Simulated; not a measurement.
Two members of one family (Series Cu(acnac)L), computed with an electronic-structure code in the gas phase. The two geometries come from different levels. Binding counts from free atoms in the multiplicity of their measured ground term, without zero-point energy. Names give formal oxidation states. A dash marks a value that wasn't run or was left out as unsound. The structures are stationary points that may keep the symmetry of their start. Remarks come from the PBE and PBE0 runs and from stability tests at other levels; not every state was tested. HOMO above LUMO (over both spins in singlets and doublets, within one spin in higher multiplets; at PBE or PBE0), or a gap under 0.15 eV within one spin, warns that the state may not be the lowest or that an electron is smeared out.

First: Cu(acnac)(C2H4) (singlet, charge 0, r2SCAN-D4/def2-SVP geometry).

```tsv
atom	x (Å)	y (Å)	z (Å)
Cu1	-1.131	-0.870	0.477
O2	-0.643	-0.429	-1.327
C3	0.354	0.315	-1.610
C4	0.598	0.560	-3.084
C5	1.229	0.917	-0.688
C6	1.156	0.818	0.724
C7	2.177	1.595	1.521
N8	0.238	0.116	1.365
H9	0.515	1.633	-3.320
H10	1.613	0.243	-3.373
H11	-0.139	0.003	-3.676
H12	2.038	1.525	-1.099
H13	3.172	1.543	1.053
H14	2.253	1.224	2.553
H15	1.893	2.661	1.560
H16	0.346	0.165	2.377
C17	-2.723	-2.059	0.396
C18	-2.344	-1.828	1.721
H19	-3.542	-1.496	-0.064
H20	-2.429	-2.980	-0.122
H21	-1.758	-2.570	2.277
H22	-2.872	-1.087	2.335
```

```tsv
level	HOMO (eV)	LUMO (eV)	gap (eV)	vertical IE (eV)	vertical triplet (eV)	binding per atom (eV)
PBE-D4/def2-SVP	-4.59	-1.19	3.40	–	–	4.52
PBE-D4/def2-TZVP	-4.79	-1.42	3.37	7.40	3.07	4.44
B3LYP-D4/6-31G	-5.34	-0.45	4.89	–	–	4.32
PBE0-D4/def2-SVP	-5.62	-0.25	5.36	–	–	4.41
PBE0-D4/def2-TZVP	-5.77	-0.46	5.31	7.43	3.09	4.33
```

Metal–donor distances: 1 × O 1.92 Å, 1 × N 1.91 Å, 2 × C 1.98 to 1.99 Å. Remarks: restricted SCF unstable in HF, gap within one spin near zero at PBE or PBE0 (+1 doublet).

Second: Cu(acnac)(C3H6) (singlet, charge 0, PBE-D4/def2-SVP geometry).

Cartesian coordinates in Å:
```
Cu 0.6147 -0.1469 0.9161
O -1.2312 -0.7472 1.0416
C -2.1069 -0.4450 0.1529
C -3.4978 -1.0165 0.3809
C -1.8956 0.3451 -0.9972
C -0.6779 0.9606 -1.3938
C -0.7063 1.7924 -2.6609
N 0.4576 0.8552 -0.7120
H -4.2692 -0.2204 0.3552
H -3.7582 -1.7481 -0.4112
H -3.5298 -1.5263 1.3617
H -2.7640 0.5050 -1.6539
H -1.1611 1.2256 -3.4980
H 0.3098 2.1112 -2.9654
H -1.3251 2.7027 -2.5148
H 1.2254 1.3752 -1.1498
C 1.6375 -0.8841 2.4748
C 2.4892 -0.1359 1.6425
C 3.4615 -0.7499 0.6661
H 1.6252 -1.9868 2.4228
H 1.2071 -0.4407 3.3871
H 2.6995 0.9124 1.9279
H 3.5405 -0.1603 -0.2696
H 4.4835 -0.7939 1.1047
H 3.1716 -1.7836 0.3924
```

Task: What does the change do? Estimate second minus first.

Result: 
| level | Δ HOMO (eV) | Δ LUMO (eV) | Δ gap (eV) | Δ vertical IE (eV) | Δ vertical triplet (eV) | Δ binding per atom (eV) |
| --- | --- | --- | --- | --- | --- | --- |
| PBE-D4/def2-SVP | 0.06 | 0.01 | -0.05 | – | – | -0.01 |
| PBE-D4/def2-TZVP | 0.05 | 0.01 | -0.04 | -0.09 | -0.04 | -0.01 |
| B3LYP-D4/6-31G | 0.06 | 0.00 | -0.05 | – | – | -0.01 |
| PBE0-D4/def2-SVP | 0.06 | 0.00 | -0.05 | – | – | 0.00 |
| PBE0-D4/def2-TZVP | 0.05 | 0.00 | -0.05 | -0.08 | -0.04 | 0.00 |

Metal–donor distances: 1 × O 1.95 Å, 1 × N 1.92 Å, 2 × C 2.00 to 2.01 Å. Remarks: gap within one spin near zero at PBE or PBE0 (+1 doublet).

Wall-clock times: B3LYP-D4/6-31G single point (2 runs, 22 to 25 atoms), 4 to 4.5 s each; PBE-D4/def2-SVP single point (2 runs, 22 to 25 atoms), 4.1 to 4.9 s each; PBE0-D4/def2-SVP single point (2 runs, 22 to 25 atoms), 7.5 to 9 s each; PBE-D4/def2-SVP relaxation (25 atoms), 22 s; PBE-D4/def2-TZVP single point (7 runs, 22 to 25 atoms), 11 to 58 s each; r2SCAN-D4/def2-SVP relaxation (22 atoms), 44 s; PBE0-D4/def2-TZVP single point (7 runs, 22 to 25 atoms), 18 s to 1.9 min each. They ran on 4 threads of Arm Neoverse V1 or Arm Neoverse V2. Launch command: `dft run in.yaml --threads 4 --pin off --events-out ev --progress --plain --max-ram 6963MiB`. This isn't a like-for-like benchmark. The hosts were shared with other jobs. The program was a development build.
